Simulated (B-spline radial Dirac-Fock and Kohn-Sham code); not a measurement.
**Elastic scattering of 137 keV positrons by atomic seaborgium**

Model: relativistic (Dirac) partial waves in the static field of the Dirac-Fock atom, without polarisation or absorption potentials. Program: a radial finite-basis atomic code.

Input file task.json (cfg lists n, l and occupation; rrms is the nuclear radius in fm):

```json
{"items": [{
  "Z": 106,
  "q": 0,
  "cfg": [[1, 0, 2], [2, 0, 2], [2, 1, 6], [3, 0, 2], [3, 1, 6], [3, 2, 10], [4, 0, 2], [4, 1, 6], [4, 2, 10], [4, 3, 14], [5, 0, 2], [5, 1, 6], [5, 2, 10], [5, 3, 14], [6, 0, 2], [6, 1, 6], [6, 2, 4], [7, 0, 2]],
  "A": 269,
  "rrms": 5.9666,
  "do": "elastic",
  "energies": [[137000.0, 1]],
  "theta": [0, 0.5, 1, 2, 4, 8, 12, 16, 24, 32, 45, 60, 75, 90, 105, 120, 135, 150, 165, 180]
}]}
```

Run with: `python xray2_run.py task.json out`

| θ (°) | dσ/dΩ (a₀²/sr) | Sherman function |
| --- | --- | --- |
| 0 | 1070 | 0.000 |
| 0.5 | 542 | 0.000 |
| 1 | 192 | 0.000 |
| 2 | 39.9 | 0.000 |
| 4 | 5.01 | 0.000 |
| 8 | 0.521 | 0.001 |
| 12 | 0.132 | 0.001 |
| 16 | 0.0483 | 0.002 |
| 24 | 0.0110 | 0.004 |
| 32 | 0.00382 | 0.007 |
| 45 | 0.00107 | 0.011 |
| 60 | 0.000370 | 0.016 |
| 75 | 0.000166 | 0.021 |
| 90 | 8.97e-05 | 0.024 |
| 105 | 5.56e-05 | 0.025 |
| 120 | 3.84e-05 | 0.024 |
| 135 | 2.92e-05 | 0.020 |
| 150 | 2.42e-05 | 0.015 |
| 165 | 2.17e-05 | 0.008 |
| 180 | 2.09e-05 | 0.000 |

The total elastic cross section is 0.919 a₀², the first transport cross section 0.00332 a₀² and the second, weighted with (3/2) sin²θ, 0.00829 a₀². The mean deflection is ⟨1 − cos θ⟩ = 0.00361, and 0.030 % of the collisions scatter beyond 90°.

Phase shifts modulo π (rad) for κ = −1 to −5: -0.786, 0.014, 0.486, 0.813, 1.060.

Values without a named source are computed, but for edge energies of neutral atoms, which are taken from tables.
